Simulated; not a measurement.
Computed with an electronic-structure code on PBE0-D4/def2-TZVP structures; ΔE is electronic, products minus reactants. CCSD(T)/CBS is the MP2 limit (def2-TZVPP, def2-QZVPP) plus CCSD(T) − MP2 in def2-TZVPP, frozen cores. This one scheme is used for every species. Functionals use def2-TZVPP. B3LYP here is the variant with VWN-RPA as its local correlation; programs differ in this. Each species was taken in one conformer, which may not be the lowest.

Reaction (redistribution): `O[SiH](O)O[SiH](F)F` + `CBOC(=O)O` → `O[SiH](O)O[Si](O)(F)F` + `CBOC=O`

```tsv
level	ΔE (kJ/mol)	difference from CCSD(T)/CBS
PBE-D4	-96.9	19.7
PBE0-D4	-100.2	16.4
B3LYP-D4	-108.7	7.9
ωB97M-V	-108.2	8.4
B2PLYP	-110.6	6.0
PBE	-94.7	21.9
r2SCAN	-104.8	11.8
B3LYP	-105.2	11.4
MP2/def2-TZVPP	-116.2	0.4
CCSD/def2-TZVPP	-113.8	2.8
CCSD(T)/def2-TZVPP	-113.4	3.2
HF/def2-QZVPP	-107.6	9.0
MP2/def2-QZVPP	-118.5	-1.9
HF/CBS(def2)	-107.8	8.8
MP2/CBS(def2)	-119.4	-2.8
CCSD/CBS(def2)	-117.0	-0.4
CCSD(T)/CBS	-116.6	0
```

Largest T1 diagnostic among the species: 0.015.

From PBE to PBE0 (25 % exact exchange), in def2-TZVPP and without D4, ΔE moves by −3.6 kJ/mol. The D4 term adds −3.6 kJ/mol with B3LYP and −1.8 kJ/mol with PBE0; it sums over pairs of atoms, weighted by their polarisabilities, and B3LYP, whose exchange is more repulsive, gets the larger term. In def2-TZVPP, CCSD(T) changes the Hartree–Fock value by −7.1 kJ/mol (the triples alone add +0.4 kJ/mol) and MP2 changes it by −9.9 kJ/mol.

CCSD(T)/CBS has its own doubt, a few kJ/mol and more with outer-core shells, so smaller differences from it don't rank the levels.

Wall-clock times of runs on species here (10 to 12 atoms): PBE0-D4/def2-TZVPP single point (4 runs), 2.3 to 4.2 s each on 2 to 4 threads, plus one NVIDIA H100 GPU for 2 of the runs; CCSD(T)/def2-QZVPP single point, 4 min on one NVIDIA H100 GPU, with 2 threads. They ran on various AMD EPYC, Arm Neoverse and Intel Xeon processors (where recorded). Some hosts and some GPUs were shared with other jobs. The program was a development build.
